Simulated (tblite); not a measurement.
Compound: C₃H₁₀O₂Si.
Atom-mapped SMILES: `[CH3:1][CH:2]([CH3:3])[O:4][SiH2:5][OH:6]` (hydrogens: H7, H8, H9 on C1; H10 on C2; H11, H12, H13 on C3; H14, H15 on Si5; H16 on O6)

Geometry (GFN2-xTB, Å), atoms numbered from 1 in this order:
```
atom  x, y, z in Å
C1    -1.464   -1.313   -0.227
C2    -0.666   -0.109    0.266
C3    -1.249    1.200   -0.259
O4     0.659   -0.253   -0.171
Si5    2.019    0.316    0.504
O6     3.199   -0.152   -0.501
H7    -1.459   -1.338   -1.314
H8    -2.490   -1.253    0.124
H9    -1.016   -2.231    0.145
H10   -0.682   -0.091    1.365
H11   -0.668    2.039    0.114
H12   -1.211    1.207   -1.346
H13   -2.281    1.309    0.063
H14    2.077    1.774    0.557
H15    2.209   -0.280    1.829
H16    3.016   -0.816   -1.160
```

Level: GFN2-xTB in tblite, geometry and Hessian alike; calculated harmonic values, unscaled, isolated species. Errors from tens to a few hundred cm⁻¹ against measured bands are possible. Modes of hydrogen on silicon can be 10 to 20 % off. One conformer, not necessarily the lowest.

Harmonic wavenumbers (cm⁻¹): 26.0, 73.9, 91.8, 137.6, 182.8, 221.7, 260.7, 339.8, 410.3, 458.2, 586.5, 605.2, 728.4, 767.9, 833.1, 839.7, 910.4, 929.2, 938.5, 969.5, 1055.5, 1147.0, 1166.0, 1182.4, 1325.4, 1335.3, 1391.7, 1403.9, 1475.2, 1484.2, 1488.0, 1499.2, 2217.2, 2277.0, 2865.9, 3037.5, 3042.1, 3043.1, 3043.5, 3046.8, 3048.2, 3670.5.

A = 5938, B = 1482, C = 1329 MHz; mass 106.045 u (most abundant isotopes); point group C1, symmetry number 1.

What is the zero-point energy?

½Σν̃ = 27778 cm⁻¹ = 332.30 kJ/mol.

Entropy at 350 K, 1 bar (ideal gas, RRHO, classical rotation)?

Translation 170.35, rotation 117.94, vibration 136.14: S = 424.4 J/(mol K).

And Cp and H(350 K) − H(0)?

Cp = 159.06 J/(mol K), of which vibrations give 125.80 (their classical limit is 42 R = 349.2); H(350 K) − H(0) = 35.02 kJ/mol without the zero-point energy, 23.38 from vibrations.

What must be added to the electronic energy to get the Gibbs energy at 350 K and 1 bar?

ZPE + [H(350 K) − H(0)] − T·S = 332.30 + 35.02 − 148.55 = 218.77 kJ/mol.

How do the functions run with temperature in this model?

```
 T (K)  S (J/(mol K))  Cp (J/(mol K))  H − H(0) (kJ/mol)  G − H(0) (kJ/mol)  ln q(vib)
   150          321.6            93.4               9.82             -38.42       3.52
   250          376.8           125.8              20.76             -73.43       6.00
298.15          400.3           142.0              27.21             -92.14       7.14
   400          446.7           174.6              43.37            -135.31       9.48
   600          527.7           225.2              83.65            -232.95      13.87
   900          629.2           274.9             159.27            -407.01      19.94
```

q(vib) and H(0) count from the zero-point level.

Which modes carry the vibrational entropy at 350 K?

26.0 cm⁻¹: 26.91; 73.9 cm⁻¹: 18.25; 91.8 cm⁻¹: 16.47; 137.6 cm⁻¹: 13.16; 182.8 cm⁻¹: 10.88; 221.7 cm⁻¹: 9.37 J/(mol K); the other 36 give 41.10 together.

Hindered rotation and anharmonicity are outside this model. Other conformers, if any are populated, would add a mixing term that is left out. The structure is chiral; the term R ln 2 for an equal mix with its mirror image is left out.

Run time: the GFN2-xTB harmonic vibrations run behind this (16 atoms in its input) took 0.71 s (wall time) on one thread of Arm Neoverse N1. The host was shared with other jobs.
